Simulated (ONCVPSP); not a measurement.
**What the settings do to the ONCV potential of Np (Z = 93)**

Base potential:

* Element: Np (Z = 93)
* Generator: ONCVPSP 4.0.1
* Type: optimised norm-conserving Vanderbilt (ONCV)
* Functional: PBE
* Relativity: scalar-relativistic
* Frozen core: [Xe] 4f14 5d10
* Valence charge: 15
* Reference configuration: 5f4 6s2 6p6 6d1 7s1.75 7p0.25
* Partial waves: 6s+7s: rc 2.35 bohr, ncon 3, nbas 8, qcut 6.5 1/bohr, 2 projectors; 6p+7p: rc 2.90 bohr, ncon 3, nbas 6, qcut 4.7 1/bohr, 2 projectors; 6d: rc 4.00 bohr, ncon 4, nbas 9, qcut 4.7 1/bohr, 2 projectors, debl 1.6 Ha; 5f: rc 1.95 bohr, ncon 4, nbas 9, qcut 7.5 1/bohr, 2 projectors, debl 2.6 Ha
* Local potential: polynomial inside 1.25 bohr (lpopt 5, dvloc0 0 Ha)
* Core correction: Teter function, fcfact 2.75, rcfact 1.5

Cutoffs, loose and tight: the cutoffs (Ha) at which the residual kinetic energy of the hardest occupied pseudo-wave falls to 1 and 0.1 mHa per electron. They do not see the model core or the augmentation charge, which bear on the density cutoff. Test errors are all-electron minus pseudo excitation energies from the reference, over the configurations 5f4 6s2 6p6 6d1 7s2 7p0; 5f4 6s2 6p6 6d1 7s1 7p0; 5f4 6s2 6p6 6d1 7s0 7p0; 5f5 6s2 6p6 6d0 7s2 7p0. A dash means not determined; rows that change the core or the reference have their own tests. The largest error is taken over the tests solved by every variant that gives reliable tests at all: 5f4 6s2 6p6 6d1 7s0 7p0; 5f4 6s2 6p6 6d1 7s1 7p0; 5f4 6s2 6p6 6d1 7s2 7p0.

A true bound ghost makes a file unfit for plane-wave use even where its test errors are small: the radial tests pick states by their node count and pass the ghost by.

| change | outcome | cutoff, loose | cutoff, tight | bound ghosts | GHOST(+) flags above zero | largest test error (meV) |
| --- | --- | --- | --- | --- | --- | --- |
| base | generated | 26 Ha | 49 Ha | s, p | d | -11 |
| all radii but the core radius scaled by about 0.78 (s 1.84, p 2.28, d 3.14, f 1.52 bohr); local potential polynomial inside 0.98 bohr (lpopt 5, dvloc0 0 Ha) | failed: ERROR pspot: first pseudo wave function has node, program will stop | – | – | – | – | – |
| all radii but the core radius scaled by about 0.88 (s 2.06, p 2.54, d 3.50, f 1.70 bohr); local potential polynomial inside 1.10 bohr (lpopt 5, dvloc0 0 Ha) | failed: ERROR pspot: first pseudo wave function has node, program will stop | – | – | – | – | – |
| all radii but the core radius scaled by about 1.06 (s 2.50, p 3.08, d 4.26, f 2.08 bohr); local potential polynomial inside 1.32 bohr (lpopt 5, dvloc0 0 Ha) | generated | 25 Ha | 28 Ha | s | p, d | -12 |
| all radii but the core radius scaled by about 1.22 (s 2.86, p 3.52, d 4.86, f 2.38 bohr); local potential polynomial inside 1.52 bohr (lpopt 5, dvloc0 0 Ha) | generated | 22 Ha | 25 Ha | s | p, d | -21 |
| all radii but the core radius scaled by about 1.32 (s 3.10, p 3.82, d 5.28, f 2.58 bohr); local potential polynomial inside 1.64 bohr (lpopt 5, dvloc0 0 Ha) | generated | 21 Ha | 23 Ha | none | s, d | -22 |

Question: What comes out with this change to the base: all radii but the core radius scaled by about 0.94 (s 2.22, p 2.74, d 3.78, f 1.84 bohr); local potential polynomial inside 1.18 bohr (lpopt 5, dvloc0 0 Ha)?

Answer: outcome: generated; cutoff, loose: 28 Ha; cutoff, tight: 92 Ha; bound ghosts: s, p; GHOST(+) flags above zero: d; largest test error (meV): -11.

Question: What comes out with this change to the base: all radii but the core radius scaled by about 1.11 (s 2.62, p 3.22, d 4.44, f 2.16 bohr); local potential polynomial inside 1.40 bohr (lpopt 5, dvloc0 0 Ha)?

Answer: outcome: generated; cutoff, loose: 24 Ha; cutoff, tight: 26 Ha; bound ghosts: s; GHOST(+) flags above zero: p, d; largest test error (meV): -14.

Reading the sweep of the scale of all radii but the core radius (base = 1) (base included, trends over the rows without a ghost): Bound ghosts are found at 0.94, 1, 1.06, 1.11, 1.22. The generation fails at 0.78, 0.88.

Cost: 8 timed runs behind this (2 unconverged or failed) lasted 0.25 to 6.7 s of wall time each (median 6.2 s), on one thread (processor not recorded).
